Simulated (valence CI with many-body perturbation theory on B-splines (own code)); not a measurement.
# Sensitivity of CI+MBPT for No LXIV

Computed by valence CI with perturbative core correlation (CI+MBPT): three valence electrons over a frozen Dirac-Fock core [Kr], radial functions for each j: 6 s, 6 p, 5 d, 5 f, 1 g, with the one-electron correlation potential Σ1, the two-electron term Σ2, the three-electron term Σ3, Breit, model QED; selected CI, second order for the rest, scaled by the run's own slope (own B-spline code, finite nucleus).

No measured spectrum was set against this ion. As an estimate, large intervals hold to a few tenths of a per cent, small ones and those within an open d or f shell to about a per cent. The list stops below the first excitations out of the core. Only levels of the ground parity were solved; by the run's estimate the other parity begins above the list, which can be wrong where configurations are misplaced.

The reference run has the lowest level (4d3/2^3) J=3/2 and an ionisation energy of 4321.62 eV. Its largest variational space holds 2358 state functions.

Levels are named by their leading jj configuration (3d3/2^4 stands for four electrons in 3d with j = 3/2), which in mixed levels can hold well under half, so a name can repeat and another be missing. Letters in brackets count levels of one name in rising energy.

Changed runs:
A. box radius (bohr) 2.3333 → 1.79
B. shift of the energy in Σ1 (hartree) 0 → -36.3
C. Breit term on → off; QED terms on → off
D. start configuration 4d3 → 4s3 (bad on purpose)

Excitation energies of the reference run in cm⁻¹, and shifts in cm⁻¹:

| Level | Reference | A | B | C |
| --- | --- | --- | --- | --- |
| (4d3/2^2 4d5/2) J=5/2 [a] | 762832 | +0.1 | -40685 | +11234 |
| (4d3/2^2 4d5/2) J=3/2 | 789276 | +0.2 | -40547 | +10476 |
| (4d3/2^2 4d5/2) J=9/2 | 814328 | +0.2 | -40633 | +14913 |
| (4d3/2^2 4d5/2) J=7/2 | 817373 | +0.2 | -40797 | +13657 |
| (4d3/2^2 4d5/2) J=1/2 | 817651 | +0.2 | -40599 | +10970 |
| (4d3/2^2 4d5/2) J=5/2 [b] | 938625 | +0.2 | -40929 | +10779 |
| (4d3/2 4d5/2^2) J=7/2 [a] | 1568520 | +0.2 | -81255 | +22817 |
| (4d3/2 4d5/2^2) J=9/2 | 1596200 | +0.2 | -81413 | +24979 |
| (4d3/2 4d5/2^2) J=3/2 | 1616710 | +0.2 | -81273 | +20958 |
| (4d3/2 4d5/2^2) J=1/2 | 1632440 | +0.3 | -81322 | +21503 |
| (4d3/2 4d5/2^2) J=5/2 [a] | 1632640 | +0.3 | -81127 | +21676 |
| (4d3/2 4d5/2^2) J=11/2 | 1642710 | +0.3 | -81361 | +26998 |
| Ionisation energy (eV) | 4321.62 | +0.00074 | -3.68 | +4.26 |

Run D: It gave no result: a shell was given more electrons than it holds. The program said: "a valence shell holds more than 4l+2 electrons".

Run times: 4 of the runs behind this took 22 to 23 s of wall time each, on one thread of Intel Xeon 6975P-C (Granite Rapids). The hosts were shared with other jobs, which can slow a run.
